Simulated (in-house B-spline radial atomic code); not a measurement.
Configurations of Ac5+, with energies counted from [Xe] 4f14 5d10 6s2 (6p1/2)2 (6p3/2)2. Computed with a radial B-spline atomic code at the basis-set limit: Dirac-Hartree-Fock, average of each configuration as written, Fermi nucleus of rms radius 5.66974 fm. Energies include first-order Breit, QED and recoil terms.

Occupations are held fixed; configurations that lie above the ionisation limit could autoionise.

```csv
configuration,E - E(ref) (eV),highest orbital,its <r> (bohr)
[Xe] 4f14 5d10 6s2 (6p3/2)4,16.372,6p3/2,1.878
[Xe] 4f14 5d10 6s1 (6p3/2)4 (10f5/2)1,103.45,10f5/2,16.66
[Xe] 4f14 (5d3/2)3 (5d5/2)6 6s2 (6p1/2)1 (6p3/2)3 (7d5/2)1,124.63,7d5/2,4.487
[Xe] 4f14 (5d3/2)3 (5d5/2)6 6s2 (6p3/2)4 (9p3/2)1,145.24,9p3/2,8.534
[Kr] 4d10 4f14 5s2 (5p1/2)1 (5p3/2)4 5d10 6s2 (6p1/2)2 (6p3/2)2 (6g9/2)1,262.07,6g9/2,6.95
[Xe] (4f5/2)5 (4f7/2)8 5d10 6s2 (6p1/2)2 (6p3/2)2 8s1,350.6,8s1/2,5.09
[Kr] (4d3/2)4 (4d5/2)5 4f14 5s2 5p6 5d10 (5g7/2)1 6s2 (6p1/2)1 (6p3/2)3,692.51,5g7/2,4.335
```

Task: Order these further configurations by energy, lowest first.
A. [Xe] 4f14 (5d3/2)3 (5d5/2)6 6s2 (6p1/2)2 (6p3/2)2 (10p1/2)1
B. [Kr] 4d10 4f14 5s2 (5p1/2)2 (5p3/2)3 5d10 6s2 (6p3/2)4 (6d3/2)1
C. [Xe] 4f14 5d10 6s2 (6p1/2)1 (6p3/2)2 (10d5/2)1
D. [Xe] 4f14 5d10 6s2 (6p1/2)1 (6p3/2)3
E. [Kr] 4d10 4f14 5s2 (5p1/2)2 (5p3/2)3 5d10 6s2 (6p3/2)4 (6f7/2)1

Result: D (7.661 eV), C (65.87 eV), A (130.97 eV), B (205.62 eV), E (225.6 eV).

Task: How far above the reference does [Kr] (4d3/2)3 (4d5/2)6 4f14 5s2 5p6 5d10 6s2 (6p1/2)2 (6p3/2)2 (8f7/2)1 lie?

Result: 727.21 eV; its least bound orbital is 8f7/2 with <r> = 9.193 bohr.

Task: How far above the reference does [Xe] 4f14 5d10 6s2 (6p1/2)2 (6p3/2)1 (9d5/2)1 lie?

Result: 55.091 eV; its least bound orbital is 9d5/2 with <r> = 10.11 bohr.

Task: How far above the reference does [Xe] (4f5/2)6 (4f7/2)7 5d10 6s2 (6p1/2)1 (6p3/2)3 (7d5/2)1 lie?

Result: 349.67 eV; its least bound orbital is 7d5/2 with <r> = 4.464 bohr.

Cost: 16 timed runs behind this took 0.92 to 1.2 s of wall time each (median 1.1 s), on one thread (processor not recorded).
